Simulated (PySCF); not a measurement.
Al(SeMe2)F3, C2H6AlF3Se.
SMILES: `C[Se](C)->[Al]([F])([F])[F]`

Computed with PySCF 2.14.0, density-fitted response routines, TDDFT B3LYP/def2-SVPD, vertical, gas phase, core orbitals frozen in the response. Geometry: PBE0-D3(BJ)/def2-SVP; no solvent, vibrations or thermal averaging. The B3LYP/def2-SVPD calculation is non-relativistic and has no spin–orbit coupling, an omission that weighs most on selenium.

Task: What does the calculation give for the low-lying excited states?

Result: 

```tsv
state	E (eV)	E (kJ/mol)	λ (nm)	f	|μ| (D)	main configurations (H = HOMO, L = LUMO)
S1	6.06	585	204.5	0.0017	0.27	H→L (99%)
S2	6.90	666	179.6	0.056	1.47	H→L+1 (98%)
S3	6.97	672	177.9	0.035	1.15	H→L+2 (98%)
S4	7.85	757	158.0	0.033	1.05	H→L+3 (98%)
S5	7.98	770	155.4	0.081	1.64	H-1→L (89%)
S6	8.34	805	148.7	0.047	1.22	H→L+4 (65%), H-1→L+1 (25%)
S7	8.39	810	147.7	0.056	1.32	H-1→L+1 (56%), H→L+4 (22%)
S8	8.41	812	147.4	0.0041	0.36	H→L+5 (95%)
S9	8.44	814	146.9	0.0025	0.28	H-2→L (98%)
S10	8.53	823	145.3	0.039	1.10	H→L+6 (84%)
S11	8.57	827	144.7	0.046	1.20	H-1→L+2 (79%), H-1→L+1 (10%)
S12	8.78	847	141.2	0.0001	0.06	H-4→L (92%)
S13	8.80	849	140.8	0.054	1.27	H-3→L (90%)
S14	8.83	852	140.5	0.0016	0.22	H-2→L+1 (76%)
S15	9.04	872	137.2	0.0061	0.42	H-5→L (58%), H-2→L+2 (24%)
```

Triplets (Tamm–Dancoff): T1 5.58 eV, H→L (96%); T2 6.11 eV, H→L+1 (68%), H→L+2 (24%); T3 6.71 eV, H→L+2 (72%), H→L+1 (24%); T4 6.89 eV, H-1→L (90%).

The lowest singlet lies at 6.06 eV (204 nm, ultraviolet) and is very weak; its leading configuration is HOMO→LUMO (99%). The most intense listed level is S5 at 7.98 eV (155 nm, f = 0.081), 1.91 eV above S1. Löwdin shares by element: HOMO selenium 59%, carbon 16%, aluminium 7% (atoms not listed hold the other 18%); LUMO selenium 55%, carbon 26% (atoms not listed hold the other 19%). The listed states span 2.97 eV, and the widest gap between neighbours is 0.88 eV (S3 to S4). The oscillator strengths of these states sum to 0.464; summed over the whole spectrum of an exact calculation they would give the number of electrons, 92 (Thomas–Reiche–Kuhn). Of the 15 states listed, 9 reach f = 0.01 and 1 stays under 0.0005. Only the lowest 15 singlets were computed, as vertical energies without vibronic structure.

Cost: the TDDFT B3LYP/def2-SVPD run behind this (13 atoms in its input) took 70 s on one thread of Arm Neoverse V1, with a peak memory of 0.95 GiB. The host was shared with other jobs, which can slow a run.
